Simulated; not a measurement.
A structure relaxed at PBE0-D4/def2-TZVP, charge 0, multiplicity 1:

```xyz
9

B    -0.166   -1.582    0.316
B    -0.090    0.078    0.570
C     0.160    1.121   -0.571
F    -0.235    0.567    1.809
H    -1.197   -2.135    0.054
H     0.814   -2.273    0.323
H     0.153    0.709   -1.581
H     1.140    1.587   -0.406
H    -0.579    1.928   -0.514
```

Task: Give its formula and SMILES.

Result: CH5B2F, `BB(C)F`.

Task: Summarise the bond lengths by kind.

Result: 1 × B–B 1.680 Å; 2 × B–H 1.199 Å; 1 × B–C 1.566 Å; 1 × B–F 1.340 Å; 3 × C–H 1.091 to 1.097 Å.

Computed with an electronic-structure code.

Wall-clock time of a run on this molecule: PBE0-D4/def2-TZVP vibrational analysis, 75 s. It ran on 2 threads of AMD EPYC 7B13. Shared host; development build.
